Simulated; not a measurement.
A set of 12 reactions (hydrogenolysis), with CCSD(T)/CBS values in kJ/mol:

```json
{"reaction": "`CCCC(C)CCC` + H₂ → `CCCC(C)CC` + CH₄", "ΔE": "-68.1"}
{"reaction": "`C[SiH]([SiH3])BN` + H₂ → `B[SiH](C)[SiH3]` + NH₃", "ΔE": "126.8"}
{"reaction": "`CB(N)S` + H₂ → `NBS` + CH₄", "ΔE": "-25.8"}
{"reaction": "`C[SiH]1C=CO1` + H₂ → `C1=C[SiH2]O1` + CH₄", "ΔE": "-14.2"}
{"reaction": "`[B]F` + H₂ → `[BH]` + H–F", "ΔE": "270.2"}
{"reaction": "`[SiH3][GeH2][SiH2][GeH2][GeH3]` + H₂ → `[GeH3][SiH2][GeH2][GeH3]` + SiH₄", "ΔE": "6.7"}
{"reaction": "`OCO[SiH2]S` + H₂ → `CO[SiH2]S` + H₂O", "ΔE": "-62.3"}
{"reaction": "`NCN[SiH2]N` + H₂ → `CN[SiH2]N` + NH₃", "ΔE": "-76.5"}
{"reaction": "`F[CH2][GeH2][Cl]` + H₂ → `[CH3][GeH2][Cl]` + H–F", "ΔE": "-145.3"}
{"reaction": "`C[CH2][Mg][F]` + H₂ → `C[CH2][MgH]` + H–F", "ΔE": "169.9"}
{"reaction": "`BC[SiH2][NH][AlH2]` + H₂ → `[AlH2][NH][SiH3]` + `BC`", "ΔE": "0.5"}
{"reaction": "`C[C]([GeH3])=[Se]` + H₂ → `CC=[Se]` + GeH₄", "ΔE": "-29.4"}
```

Computed with an electronic-structure code on PBE0-D4/def2-TZVP structures; ΔE is electronic, products minus reactants. CCSD(T)/CBS is the MP2 limit (def2-TZVPP, def2-QZVPP) plus CCSD(T) − MP2 in def2-TZVPP, frozen cores. Small cases extrapolate CCSD(T) itself. DFT in def2-TZVPP. B3LYP here is the variant with VWN-RPA as its local correlation; programs differ in this. For Ge, Mg, Se outer-core shells are correlated without core-valence functions, which leaves a few kJ/mol of doubt a bond. Scalar relativity is left out up to krypton. Each species was taken in one conformer, which may not be the lowest.

Q: Give the mean, mean absolute and largest difference (level minus CCSD(T)/CBS, kJ/mol) for: r2SCAN-D4, PBE0-D4, B3LYP-D4, ωB97X-V, ωB97M-V, B2PLYP, PBE, PBE0, B3LYP, HF/def2-TZVPP, SCS-MP2/def2-TZVPP, CCSD(T)/def2-TZVPP, HF/def2-QZVPP, HF/CBS(def2). (Best estimate.)

A: The calculation gave: 
```tsv
level	mean	mean absolute	largest
r2SCAN-D4	5.4	6.7	28.1
PBE0-D4	1.0	4.7	11.2
B3LYP-D4	1.7	5.8	16.2
ωB97X-V	0.8	5.9	14.8
ωB97M-V	1.9	5.4	18.0
B2PLYP	-2.5	7.1	14.4
PBE	1.0	7.1	19.6
PBE0	-3.4	6.5	-14.7
B3LYP	-6.1	11.2	-20.6
HF/def2-TZVPP	-20.1	20.8	-39.4
SCS-MP2/def2-TZVPP	-1.0	2.7	-9.2
CCSD(T)/def2-TZVPP	-1.2	2.6	-7.9
HF/def2-QZVPP	-20.0	20.7	-40.7
HF/CBS(def2)	-20.0	20.6	-40.9
```

The largest T1 diagnostic in the set is 0.016, for `[B]F` (customary mark 0.02).

CCSD(T)/CBS is a level of theory with its own doubt, and the functionals carry their triple-zeta basis error, so these figures describe this set and don't rank the functionals.

Wall-clock times of runs on species here (2 to 26 atoms): PBE0-D4/def2-TZVPP single point (32 runs), 0.05 to 6.5 s each on 2 to 6 threads, plus one NVIDIA H100 GPU for 4 of the runs; B97M-V/def2-TZVPP single point (26 runs), 0.15 to 16 s each on 2 to 6 threads, plus one NVIDIA H100 GPU for 4 of the runs; PBE0-D4/def2-TZVP relaxation (32 runs), 0.15 s to 2.3 min each on 2 to 6 threads, plus one NVIDIA H100 GPU for 6 of the runs; PBE0-D4/def2-TZVP vibrational analysis (23 runs), 0.15 s to 5.2 min each on 2 to 4 threads, plus one NVIDIA H100 GPU for 3 of the runs. They ran on various AMD EPYC and Arm Neoverse processors (where recorded). Some hosts and some GPUs were shared, so the times are rough. The program was a development build.
